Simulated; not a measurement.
Reactions of CCl2FNSi, SMILES `N#C[Si](F)(Cl)Cl`.

Calculated with an electronic-structure code (gas phase, PBE0-D4/def2-TZVP geometries, no zero-point term in ΔE). CCSD(T)/CBS adds triple-zeta CCSD(T) − MP2 to the extrapolated MP2 energy (def2 sets, frozen cores). This one scheme is used for every species, atoms too. DFT in def2-TZVPP. No spin–orbit coupling; open shells (•) take unrestricted orbitals. Spin–orbit coupling would lower the free atoms: a little for F. Bonds to Ge are less sure, by a few kJ/mol each and by 10 to 20 or more in all where they break to atoms, as the def2 sets lack core-valence functions. Scalar relativity is left out up to krypton. One conformer a species, not always the lowest.

```csv
reaction,MP2/CBS(def2) (kcal/mol),RPA@PBE/def2-TZVPP (kcal/mol),CCSD(T)/CBS(def2) (kcal/mol)
`N#C[Si](F)(Cl)Cl` → F• + `N#C[Si](Cl)Cl`•,168.0,143.2,158.8
`N#C[Si](F)(Cl)Cl` + H₂ → `N#C[SiH](F)Cl` + HCl,20.2,15.4,17.7
`N#C[Si](F)(Cl)Cl` + `C#N` → `N#C[Si](Cl)(Cl)C#N` + H–F,27.0,27.8,28.4
`N#C[Si](F)(Cl)Cl` + HCl → `N#C[Si](Cl)(Cl)Cl` + H–F,8.9,12.9,10.9
`N#C[Si](F)(Cl)Cl` + H–F → `N#C[Si](F)(F)Cl` + HCl,-10.0,-13.5,-11.7
`N#C[Si](F)(Cl)Cl` + `[OH][GeH3]` → `F[Si](Cl)(Cl)[O][GeH3]` + `C#N`,-27.3,-26.3,-27.7
`N#C[Si](F)(Cl)Cl` + CH₄ → `C[Si](Cl)(Cl)C#N` + H–F,28.6,29.9,29.2
```

Largest T1 diagnostic: 0.017, for `N#C[Si](Cl)Cl`•.

Wall times of runs on species here: PBE0-D4/def2-TZVP vibrational analysis (14 runs), 0.15 s to 2.1 min each. They ran on 2 to 4 threads of various AMD EPYC, Arm Neoverse and Intel Xeon processors (where recorded), plus one NVIDIA H100 GPU for 2 of the runs. Some shared hosts and GPUs; development build.
